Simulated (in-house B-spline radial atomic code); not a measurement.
Radial electron density of Es⁺, [Rn] 5f11 7s1. Level of theory: scalar-relativistic (X2C) CAM-B3LYP, spin-polarised, spherical fractional occupations, exact exchange averaged over the configuration, Fermi nucleus of rms radius 5.85048 fm; calculated with an all-electron radial atomic-structure program (B-spline basis).

One-electron X2C: radii and densities carry no picture-change correction, so inner-shell <1/r> comes out high (for 1s by about 2 % at Z = 33, 5 % at 54, 10 % at 75, 30 % at 118) and <r> low.

Columns: r (bohr), 4πr²n(r) (electrons per bohr), bar.

```
0.000202    10.17 ##
0.000255    13.41 ###
0.000323    17.56 ####
0.000408     22.7 #####
0.000516    29.16 ######
0.000653    37.17 ########
0.000825    46.89 ##########
 0.00104    58.44 #############
 0.00132    72.43 ################
 0.00167    88.16 ####################
 0.00211    105.2 #######################
 0.00267    122.9 ###########################
 0.00337    139.2 ###############################
 0.00426    152.4 ##################################
 0.00539    159.8 ###################################
 0.00681    159.4 ###################################
 0.00861    151.1 #################################
  0.0109    138.1 ###############################
  0.0138    127.9 ############################
  0.0174      130 #############################
   0.022    149.3 #################################
  0.0278    178.9 ########################################
  0.0352    198.7 ############################################
  0.0445    190.7 ##########################################
  0.0562    164.9 #####################################
  0.0711    157.3 ###################################
  0.0899    181.5 ########################################
   0.114    192.1 ###########################################
   0.144    155.2 ##################################
   0.182    123.5 ###########################
    0.23      138 ###############################
    0.29    137.7 ##############################
   0.367     89.8 ####################
   0.464    54.38 ############
   0.587    50.05 ###########
   0.742    42.71 #########
   0.938    28.67 ######
    1.19    18.59 ####
     1.5    11.71 ###
     1.9    5.909 #
     2.4    2.384 #
    3.03   0.9195 
    3.83   0.3995 
    4.85   0.1543 
    6.13  0.03897 
    7.75 0.005216 
    9.79 0.0003143 
    12.4 6.584e-06
```

On this grid the curve has 4 maxima, near 0.00539, 0.0352, 0.114, 0.23 bohr.

The 7s up radial function P(r) = rR(r), positive near the nucleus:

| r (bohr) | P |
| --- | --- |
| 0.000202 | 0.01684 |
| 0.000323 | 0.02208 |
| 0.000516 | 0.02836 |
| 0.000825 | 0.03575 |
| 0.00132 | 0.04391 |
| 0.00211 | 0.05172 |
| 0.00337 | 0.05663 |
| 0.00539 | 0.05383 |
| 0.00861 | 0.03631 |
| 0.0138 | -0.001719 |
| 0.022 | -0.05044 |
| 0.0352 | -0.06842 |
| 0.0711 | 0.05639 |
| 0.114 | 0.07898 |
| 0.182 | -0.09459 |
| 0.29 | -0.05145 |
| 0.464 | 0.1868 |
| 0.742 | -0.1113 |
| 1.19 | -0.2493 |
| 1.9 | 0.2737 |
| 3.03 | 0.6168 |
| 4.85 | 0.3777 |
| 7.75 | 0.07184 |
| 12.4 | 0.002564 |

Timing: the run behind this needed 12 s on one thread (processor not recorded).
